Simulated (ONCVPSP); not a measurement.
**Pseudopotential generation for iodine (I): ONCV, PBEsol, scalar-relativistic.**

Input for ONCVPSP 4.0.1:

```
# ATOM AND REFERENCE CONFIGURATION
# atsym  z   nc   nv     iexc    psfile
  I 53.00    7    4  -116133      upf
#
#   n    l    f
    1    0    2.00
    2    0    2.00
    2    1    6.00
    3    0    2.00
    3    1    6.00
    3    2   10.00
    4    0    2.00
    4    1    6.00
    4    2   10.00
    5    0    2.00
    5    1    3.00
#
# PSEUDOPOTENTIAL AND OPTIMIZATION
# lmax
    2
#
#   l,   rc,      ep,       ncon, nbas, qcut
    0    0.80    0.00    5    8    8.10
    1    1.35    0.00    4    9   11.10
    2    1.45    0.00    5   10    9.00
#
# LOCAL POTENTIAL
# lloc, lpopt,  rc(5),   dvloc0
    4    5    0.80    0.00
#
# VANDERBILT-KLEINMAN-BYLANDER PROJECTORs
# l, nproj, debl
    0    2    0.60
    1    2    0.40
    2    2    1.00
#
# MODEL CORE CHARGE
# icmod, fcfact, rcfact
    3    2.50    1.55
#
# LOG DERIVATIVE ANALYSIS
# epsh1, epsh2, depsh
   -7.00    5.00    0.04
#
# OUTPUT GRID
# rlmax, drl
    6.00    0.01
#
# TEST CONFIGURATIONS
# ncnf
    4
# nvcnf
#   n    l    f
    4
    4    1    6.00
    4    2   10.00
    5    0    2.00
    5    1    5.00
#
    4
    4    1    6.00
    4    2   10.00
    5    0    2.00
    5    1    4.00
#
    4
    4    1    6.00
    4    2   10.00
    5    0    2.00
    5    1    2.00
#
    4
    4    1    5.00
    4    2   10.00
    5    0    2.00
    5    1    5.00
#
```

Command:

```bash
oncvpsp.x < I.dat > I.out
```

Resulting log (shortened: citation, most of the input echo, consistency checks and plot data are left out):

```
[... start of the log left out ...]
         0.00100     0.02721       39.39
         0.00010     0.00272      119.02
         0.00001     0.00027      179.43

Calculating optimized projector #   2

 for l=   2

    Fraction of norm inside rc  0.034173
    Optimizing pswf for qcut=   9.01 a_B^-1,  ecut=  40.60 Ha
    Residual kinetic energy error=  1.72D-04 Ha

    Energy error per electron        Cutoff
         Ha          eV             Ha
         0.01000     0.27211       27.38
         0.00100     0.02721       35.47
         0.00010     0.00272       43.01
         0.00001     0.00027       97.61

Construct Vanderbilt / Kleinmman-Bylander projectors

B matrix Hermiticity error, ll=   0
   1   2    1.0285E-04

  Orthonormal projector coefficients  6.7423E+02  2.8372E+01

B matrix Hermiticity error, ll=   1
   1   2    9.4802E-04

  Orthonormal projector coefficients  1.6127E+01  2.4363E+00

B matrix Hermiticity error, ll=   2
   1   2   -3.0909E-04

  Orthonormal projector coefficients  1.0329E+01 -4.1241E+00
oncvpsp: lschvkbb ERROR   1   0 100
```

The run stopped because the bound-state solver with the separable projectors failed.

The run took about 2.3 s on one core of a shared server CPU.
